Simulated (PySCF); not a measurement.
Isomers of C6H18N2Si, one GFN2-xTB conformer each. Single-point energies are computed at PBE0/pcSseg-1 (PySCF, gas phase, no added dispersion term), electronic only.

```tsv
SMILES	GFN2-xTB relative energy (kcal/mol)
CC[C@@H](C)NN[SiH](C)C	40.5
CCN[SiH2][C@@H](C)N(C)C	21.3
CC(C)CN([SiH3])N(C)C	23.9
CCN(N(C)C)[SiH](C)C	36.5
CCCN(C)[SiH2]N(C)C	0.0
CCCNN[Si](C)(C)C	50.6
CCCNN(C)[SiH](C)C	40.7
CCN(NC)[Si](C)(C)C	47.8
CC(C)NN([SiH3])C(C)C	23.9
CNN([SiH3])CC(C)(C)C	26.1
```

Conformers: `[CH3:1][CH2:2][C@@H:3]([CH3:4])[NH:5][NH:6][SiH:7]([CH3:8])[CH3:9]` with C1–C2–C3–C4 165°, C2–C3–N5–N6 168°, C3–N5–N6–Si7 -60°, N5–N6–Si7–C8 -47°; `[CH3:1][CH2:2][NH:3][SiH2:4][C@@H:5]([CH3:6])[N:7]([CH3:8])[CH3:9]` with C1–C2–N3–Si4 -88°, C2–N3–Si4–C5 173°, N3–Si4–C5–C6 -170°, Si4–C5–N7–C8 -71°; `[CH3:1][CH:2]([CH3:3])[CH2:4][N:5]([SiH3:6])[N:7]([CH3:8])[CH3:9]` with C1–C2–C4–N5 83°, C2–C4–N5–Si6 118°, C4–N5–N7–C8 129°; `[CH3:1][CH2:2][N:3]([N:4]([CH3:5])[CH3:6])[SiH:7]([CH3:8])[CH3:9]` with C1–C2–N3–N4 80°, C2–N3–N4–C5 -121°, C2–N3–Si7–C8 92°; `[CH3:1][CH2:2][CH2:3][N:4]([CH3:5])[SiH2:6][N:7]([CH3:8])[CH3:9]` with C1–C2–C3–N4 -174°, C2–C3–N4–C5 -70°, C3–N4–Si6–N7 49°, N4–Si6–N7–C8 -161°; `[CH3:1][CH2:2][CH2:3][NH:4][NH:5][Si:6]([CH3:7])([CH3:8])[CH3:9]` with C1–C2–C3–N4 -65°, C2–C3–N4–N5 -71°, C3–N4–N5–Si6 -96°; `[CH3:1][CH2:2][CH2:3][NH:4][N:5]([CH3:6])[SiH:7]([CH3:8])[CH3:9]` with C1–C2–C3–N4 174°, C2–C3–N4–N5 -179°, C3–N4–N5–C6 92°, N4–N5–Si7–C8 -41°; `[CH3:1][CH2:2][N:3]([NH:4][CH3:5])[Si:6]([CH3:7])([CH3:8])[CH3:9]` with C1–C2–N3–N4 -79°, C2–N3–N4–C5 -78°; `[CH3:1][CH:2]([CH3:3])[NH:4][N:5]([SiH3:6])[CH:7]([CH3:8])[CH3:9]` with C1–C2–N4–N5 146°, C2–N4–N5–Si6 64°, N4–N5–C7–C8 69°; `[CH3:1][NH:2][N:3]([SiH3:4])[CH2:5][C:6]([CH3:7])([CH3:8])[CH3:9]` with C1–N2–N3–Si4 68°, N2–N3–C5–C6 -76°.

Question: What does PBE0/pcSseg-1 give for the same structures?

Answer: 
```
                 SMILES  PBE0/pcSseg-1 E (Eh)  PBE0/pcSseg-1 (kcal/mol)  GFN2-xTB (kcal/mol)  point group
       CCCNN[Si](C)(C)C            -637.89327                       0.0                 50.6           C1
     CCCN(C)[SiH2]N(C)C            -637.89164                       1.0                  0.0           C1
     CCN(NC)[Si](C)(C)C            -637.88739                       3.7                 47.8           C1
 CC[C@@H](C)NN[SiH](C)C            -637.88043                       8.1                 40.5           C1
CCN[SiH2][C@@H](C)N(C)C            -637.87054                      14.3                 21.3           C1
      CCCNN(C)[SiH](C)C            -637.86928                      15.1                 40.7           C1
    CCN(N(C)C)[SiH](C)C            -637.86213                      19.5                 36.5           C1
   CC(C)NN([SiH3])C(C)C            -637.84346                      31.3                 23.9           C1
   CNN([SiH3])CC(C)(C)C            -637.83838                      34.4                 26.1           C1
   CC(C)CN([SiH3])N(C)C            -637.83049                      39.4                 23.9           C1
```

GFN2-xTB puts CCCN(C)[SiH2]N(C)C lowest instead; measured from each level's own lowest isomer, the values differ by up to 50.6 kcal/mol (CCCNN[Si](C)(C)C: 50.6 against 0.0). As drawn, the lowest has an N–H bond and an Si–C bond, which the highest lacks. Neighbours under 2.5 kcal/mol apart (CCCNN[Si](C)(C)C and CCCN(C)[SiH2]N(C)C; CCN[SiH2][C@@H](C)N(C)C and CCCNN(C)[SiH](C)C) can change places with a better method, another conformer or zero-point energy.

Question: Which frontier levels, dipoles and rotational constants go with these structures?

Answer: 
```json
{"SMILES": "CCCNN[Si](C)(C)C", "HOMO (eV, PBE0/pcSseg-1)": "-6.11", "LUMO (eV)": "0.97", "dipole (D)": "0.84", "A, B, C (MHz)": "2287, 624.6, 616.1"}
{"SMILES": "CCCN(C)[SiH2]N(C)C", "HOMO (eV, PBE0/pcSseg-1)": "-6.14", "LUMO (eV)": "1.22", "dipole (D)": "0.49", "A, B, C (MHz)": "1743, 811.5, 672.5"}
{"SMILES": "CCN(NC)[Si](C)(C)C", "HOMO (eV, PBE0/pcSseg-1)": "-6.06", "LUMO (eV)": "1.08", "dipole (D)": "1.46", "A, B, C (MHz)": "1436, 1111, 844.0"}
{"SMILES": "CC[C@@H](C)NN[SiH](C)C", "HOMO (eV, PBE0/pcSseg-1)": "-6.29", "LUMO (eV)": "1.13", "dipole (D)": "0.67", "A, B, C (MHz)": "2115, 732.4, 602.4"}
{"SMILES": "CCN[SiH2][C@@H](C)N(C)C", "HOMO (eV, PBE0/pcSseg-1)": "-5.98", "LUMO (eV)": "0.96", "dipole (D)": "1.20", "A, B, C (MHz)": "2065, 755.8, 656.2"}
{"SMILES": "CCCNN(C)[SiH](C)C", "HOMO (eV, PBE0/pcSseg-1)": "-5.96", "LUMO (eV)": "1.13", "dipole (D)": "0.59", "A, B, C (MHz)": "2315, 648.9, 561.6"}
{"SMILES": "CCN(N(C)C)[SiH](C)C", "HOMO (eV, PBE0/pcSseg-1)": "-5.92", "LUMO (eV)": "1.29", "dipole (D)": "0.17", "A, B, C (MHz)": "1482, 1048, 906.2"}
{"SMILES": "CC(C)NN([SiH3])C(C)C", "HOMO (eV, PBE0/pcSseg-1)": "-6.28", "LUMO (eV)": "0.79", "dipole (D)": "0.63", "A, B, C (MHz)": "1484, 1080, 756.3"}
{"SMILES": "CNN([SiH3])CC(C)(C)C", "HOMO (eV, PBE0/pcSseg-1)": "-6.07", "LUMO (eV)": "0.61", "dipole (D)": "0.99", "A, B, C (MHz)": "1886, 904.3, 732.9"}
{"SMILES": "CC(C)CN([SiH3])N(C)C", "HOMO (eV, PBE0/pcSseg-1)": "-6.12", "LUMO (eV)": "0.84", "dipole (D)": "0.66", "A, B, C (MHz)": "1740, 926.2, 717.8"}
```

Timing: 10 timed runs behind this (PBE0/pcSseg-1 NMR shielding; inputs of 27 atoms) took 49 s to 3.6 min of wall time each (median 65 s), on one thread of various Arm Neoverse and Intel Xeon processors (where recorded). Some hosts were shared with other jobs, which can slow a run.
